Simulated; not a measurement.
`[CH3][AlH][SiH2]Cl` + `[OH][SnH3]` → `Cl[SiH2][O][SnH3]` + `[CH3][AlH2]`  (cleavage of the Si–Al bond)

Program: an electronic-structure code. Geometries: PBE0-D4/def2-TZVP. ΔE: electronic, gas phase. CBS: MP2 limit from def2 TZ/QZ plus the TZ coupled-cluster correction, frozen cores. This one scheme is used for every species. DFT in def2-TZVPP. B3LYP here is the variant with VWN-RPA as its local correlation; programs differ in this. Elements past krypton have def2 core potentials. For Sn outer-core shells are correlated without core-valence functions, which leaves a few kJ/mol of doubt a bond. One conformer a species, not always the lowest.

```
             level  ΔE (kcal/mol)  difference from CCSD(T)/CBS
            PBE-D4          -23.7                          7.0
         r2SCAN-D4          -29.1                          1.6
            B2PLYP          -30.9                         -0.2
               PBE          -23.0                          7.7
            r2SCAN          -29.0                          1.7
              PBE0          -25.5                          5.2
             B3LYP          -29.1                          1.6
     HF/def2-TZVPP          -35.8                         -5.1
    MP2/def2-TZVPP          -32.7                         -2.0
SCS-MP2/def2-TZVPP          -33.2                         -2.5
CCSD(T)/def2-TZVPP          -30.5                          0.2
     HF/def2-QZVPP          -36.3                         -5.6
    MP2/def2-QZVPP          -33.0                         -2.3
      HF/CBS(def2)          -36.4                         -5.7
     MP2/CBS(def2)          -32.8                         -2.1
    CCSD/CBS(def2)          -31.3                         -0.6
       CCSD(T)/CBS          -30.7                            0
```

Largest T1 diagnostic among the species: 0.014.

The D4 term adds −1.2 kcal/mol with B3LYP and −0.6 kcal/mol with PBE0; it sums over pairs of atoms, weighted by their polarisabilities, and B3LYP, whose exchange is more repulsive, gets the larger term. From PBE to PBE0 (25 % exact exchange), in def2-TZVPP and without D4, ΔE moves by −2.5 kcal/mol.

CCSD(T)/CBS has its own doubt, a few kJ/mol and more with outer-core shells, so smaller differences from it don't rank the levels.

Wall-clock times of runs on species here (6 to 10 atoms): PBE-D4/def2-TZVPP single point (4 runs), 0.8 to 7 s each; PBE0-D4/def2-TZVPP single point (4 runs), 0.8 to 9.6 s each; PBE0-D4/def2-TZVP vibrational analysis (3 runs), 21 s to 5.8 min each; MP2/def2-QZVPP single point (2 runs), 27 to 59 s each; CCSD(T)/def2-TZVPP single point (4 runs), 6 s to 9.3 min each; CCSD(T)/def2-QZVPP single point (2 runs), 1.9 to 6.2 min each. They ran on 2 to 4 threads of various AMD EPYC and Arm Neoverse processors (where recorded). Some hosts were shared, so the times are rough. The program was a development build.
